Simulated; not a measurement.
Reaction (cleavage of the Si–Si bond): `CO[SiH](C)[SiH3]` + `[SiH3][GaH][SH]` → `[SiH3][S][GaH][SiH3]` + `CO[SiH2]C`

Calculated with an electronic-structure code (gas phase, PBE0-D4/def2-TZVP geometries, no zero-point term in ΔE). CBS: MP2 limit from def2 TZ/QZ plus the TZ coupled-cluster correction, frozen cores. DFT in def2-TZVPP. B3LYP here is the variant with VWN-RPA as its local correlation; programs differ in this. For Ga outer-core shells are correlated without core-valence functions, which leaves a few kJ/mol of doubt a bond. Scalar relativity is left out up to krypton. One conformer a species, not always the lowest.

```tsv
level	ΔE (kJ/mol)
B3LYP-D4	-60.0
ωB97M-V	-65.7
CCSD(T)/def2-TZVPP	-62.2
CCSD/CBS(def2)	-66.1
```

Q: What does CCSD(T)/CBS give? (An estimate is asked.)

A: Computed: -65.6 kJ/mol. The listed levels differ from it by 5.6, -0.1, 3.4, -0.5 kJ/mol.

Largest T1 diagnostic among the species: 0.014.

From PBE to PBE0 (25 % exact exchange), in def2-TZVPP and without D4, ΔE moves by −5.8 kJ/mol.

CCSD(T)/CBS has its own doubt, a few kJ/mol and more with outer-core shells, so smaller differences from it don't rank the levels.

Wall times of runs on species here: PBE0-D4/def2-TZVP vibrational analysis (3 runs), 1.8 to 2.5 min each. They ran on 2 to 4 threads of Arm Neoverse V2 or Intel Xeon Platinum 8259CL. Shared hosts; development build.
